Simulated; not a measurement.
Reactions of C2H10AlNSi (`C[CH]([SiH3])[AlH][NH2]`).

Program: an electronic-structure code. Geometries: PBE0-D4/def2-TZVP. ΔE: electronic, gas phase. CBS: MP2 limit from def2 TZ/QZ plus the TZ coupled-cluster correction, frozen cores. This one scheme is used for every species. def2 core potentials past Kr. For Br, Sn, Te outer-core shells are correlated without core-valence functions, which leaves a few kJ/mol of doubt a bond. Scalar relativity is left out up to krypton. One conformer a species, not always the lowest. Close contacts that the SMILES don't draw, and that count in the energies: Cl···Al 2.70 Å in `[NH2][AlH][CH2]Cl`.

```json
{"reaction": "`C[CH]([SiH3])[AlH][NH2]` + `O[SiH2][SiH3]` → `[NH2][AlH][O][SiH2][SiH3]` + `CC[SiH3]`", "CCSD(T)/CBS(def2) (kcal/mol)": "-39.0"}
{"reaction": "`C[CH]([SiH3])[AlH][NH2]` + `BS` → `B[S][AlH][NH2]` + `CC[SiH3]`", "CCSD(T)/CBS(def2) (kcal/mol)": "?"}
{"reaction": "`C[CH]([SiH3])[AlH][NH2]` + H₂Te → `CC([SiH3])[TeH]` + `[NH2][AlH2]`", "CCSD(T)/CBS(def2) (kcal/mol)": "6.2"}
{"reaction": "`C[CH]([SiH3])[AlH][NH2]` + HBr → `[NH2][AlH][Br]` + `CC[SiH3]`", "CCSD(T)/CBS(def2) (kcal/mol)": "?"}
{"reaction": "`C[CH]([SiH3])[AlH][NH2]` + `CCl` → `[NH2][AlH][CH2]Cl` + `CC[SiH3]`", "CCSD(T)/CBS(def2) (kcal/mol)": "0.9"}
{"reaction": "`C[CH]([SiH3])[AlH][NH2]` + `C[O][Sn]([OH])([O]C)[O]C` → `C[O][Sn]([O]C)([O]C)[O]C` + `[NH2][AlH][CH2][SiH3]`", "CCSD(T)/CBS(def2) (kcal/mol)": "9.5"}
{"reaction": "`C[CH]([SiH3])[AlH][NH2]` + `BO` → `B[O][AlH][NH2]` + `CC[SiH3]`", "CCSD(T)/CBS(def2) (kcal/mol)": "-32.2"}
{"reaction": "`C[CH]([SiH3])[AlH][NH2]` + `[OH][Zn][SH]` → `C[S][Zn][OH]` + `[NH2][AlH][CH2][SiH3]`", "CCSD(T)/CBS(def2) (kcal/mol)": "1.0"}
{"reaction": "`C[CH]([SiH3])[AlH][NH2]` + `[AlH2][BH]Cl` → `[NH2][AlH][AlH2]` + `CC([SiH3])BCl`", "CCSD(T)/CBS(def2) (kcal/mol)": "?"}
```

Fill in the missing values. (Best estimate.)

The calculation gave: `C[CH]([SiH3])[AlH][NH2]` + `BS` → `B[S][AlH][NH2]` + `CC[SiH3]`: -24.0 kcal/mol; `C[CH]([SiH3])[AlH][NH2]` + HBr → `[NH2][AlH][Br]` + `CC[SiH3]`: -40.2 kcal/mol; `C[CH]([SiH3])[AlH][NH2]` + `[AlH2][BH]Cl` → `[NH2][AlH][AlH2]` + `CC([SiH3])BCl`: -12.4 kcal/mol.

Largest T1 diagnostic: 0.016, for `[OH][Zn][SH]`.

Wall times of runs on species here (2 to 21 atoms): PBE0-D4/def2-TZVP relaxation (23 runs), 1.4 s to 1.9 min each on 2 to 4 threads, plus one NVIDIA H100 GPU for 2 of the runs; PBE0-D4/def2-TZVP vibrational analysis (16 runs), 1.5 s to 2.6 min each on 2 to 4 threads. They ran on various AMD EPYC, Arm Neoverse and Intel Xeon processors (where recorded). Some hosts and some GPUs were shared, and the program was a development build.
